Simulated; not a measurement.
Species: Pm3+. Configuration: [Kr] 4d10 4f4 5s2 5p4 5f2 (not the ground configuration).

Method: scalar-relativistic Kohn-Sham, BLYP, spin-polarised, spherical densities, finite nucleus; open shells are filled with parallel spins first (spin-orbit coupling, left out, can overturn this in heavy ions); Fermi nuclear charge, rms radius 4.962 fm; computed with a radial shooting solver on a logarithmic mesh with Libxc functionals.

Energy parts (Ry):
total: -20032.7022
kinetic: 21366.0296
electron-nucleus: -48522.2729
Hartree: 7579.5386
exchange-correlation: -455.9974

Orbitals (lengths in bohr, moments of r in powers of bohr; r(max) is where P^2 peaks; r(90%) holds 90 % of the orbital's charge):
1s up: occ. 1; eigenvalue (Ry) -3312.521; r(max) 0.01479; r(90%) 0.0419; <r^4> 1.417e-06; <1/r> 67.42
1s down: occ. 1; eigenvalue (Ry) -3312.510; r(max) 0.01479; r(90%) 0.0419; <r^4> 1.417e-06; <1/r> 67.42
2s up: occ. 1; eigenvalue (Ry) -541.3862; r(max) 0.08380; r(90%) 0.153; <r^4> 0.0002295; <1/r> 15.59
2s down: occ. 1; eigenvalue (Ry) -541.3788; r(max) 0.08380; r(90%) 0.153; <r^4> 0.0002295; <1/r> 15.59
2p up: occ. 3; eigenvalue (Ry) -483.8973; r(max) 0.06761; r(90%) 0.142; <r^4> 0.0001696; <1/r> 14.67
2p down: occ. 3; eigenvalue (Ry) -483.8868; r(max) 0.06761; r(90%) 0.142; <r^4> 0.0001695; <1/r> 14.67
3s up: occ. 1; eigenvalue (Ry) -120.7019; r(max) 0.2387; r(90%) 0.382; <r^4> 0.009097; <1/r> 5.692
3s down: occ. 1; eigenvalue (Ry) -120.5925; r(max) 0.2386; r(90%) 0.382; <r^4> 0.009074; <1/r> 5.696
3p up: occ. 3; eigenvalue (Ry) -102.6477; r(max) 0.2338; r(90%) 0.388; <r^4> 0.009510; <1/r> 5.373
3p down: occ. 3; eigenvalue (Ry) -102.5376; r(max) 0.2337; r(90%) 0.387; <r^4> 0.009480; <1/r> 5.377
3d up: occ. 5; eigenvalue (Ry) -77.87128; r(max) 0.1918; r(90%) 0.369; <r^4> 0.007727; <1/r> 5.099
3d down: occ. 5; eigenvalue (Ry) -77.78401; r(max) 0.1917; r(90%) 0.368; <r^4> 0.007692; <1/r> 5.103
4s up: occ. 1; eigenvalue (Ry) -26.73965; r(max) 0.5516; r(90%) 0.850; <r^4> 0.2274; <1/r> 2.391
4s down: occ. 1; eigenvalue (Ry) -26.46031; r(max) 0.5516; r(90%) 0.850; <r^4> 0.2272; <1/r> 2.390
4p up: occ. 3; eigenvalue (Ry) -20.80413; r(max) 0.5755; r(90%) 0.911; <r^4> 0.2974; <1/r> 2.203
4p down: occ. 3; eigenvalue (Ry) -20.52563; r(max) 0.5754; r(90%) 0.911; <r^4> 0.2970; <1/r> 2.203
4d up: occ. 5; eigenvalue (Ry) -12.41394; r(max) 0.6014; r(90%) 1.03; <r^4> 0.4772; <1/r> 1.934
4d down: occ. 5; eigenvalue (Ry) -12.13398; r(max) 0.6012; r(90%) 1.03; <r^4> 0.4762; <1/r> 1.934
4f up: occ. 4; eigenvalue (Ry) -3.41394; r(max) 0.6242; r(90%) 1.49; <r^4> 2.265; <1/r> 1.425
4f down: occ. 0; eigenvalue (Ry) -3.12967; r(max) 0.6243; r(90%) 1.51; <r^4> 2.433; <1/r> 1.420
5s up: occ. 1; eigenvalue (Ry) -6.07355; r(max) 1.257; r(90%) 1.95; <r^4> 6.271; <1/r> 0.9709
5s down: occ. 1; eigenvalue (Ry) -5.80021; r(max) 1.260; r(90%) 1.97; <r^4> 6.528; <1/r> 0.9634
5p up: occ. 3; eigenvalue (Ry) -4.49909; r(max) 1.398; r(90%) 2.22; <r^4> 10.44; <1/r> 0.8500
5p down: occ. 1; eigenvalue (Ry) -4.25149; r(max) 1.407; r(90%) 2.26; <r^4> 11.16; <1/r> 0.8372
5f up: occ. 2; eigenvalue (Ry) -0.99200; r(max) 3.308; r(90%) 5.47; <r^4> 372.0; <1/r> 0.3463

The highest occupied level is 5f up at -13.497 eV. The configuration is held as typed, so some empty levels lie below it. Spin moment in Bohr magnetons: 8. The spin density at the nucleus is -3.040 e/bohr^3 (1s -0.943, 2s -0.174, 3s -7.248, 4s 1.019, 5s 4.306). The electron density at the nucleus is 5.141e+05 e/bohr^3 (large components only). Summed over all electrons, <r^2> = 60.45 bohr^2, which gives a Langevin (diamagnetic) susceptibility term of -47.9 x 10^-6 cm^3/mol. The density falls to 0.001 e/bohr^3 at r = 4.98 bohr.

Run time: the calculation behind this needed 0.26 s of wall time on one thread (processor not recorded).
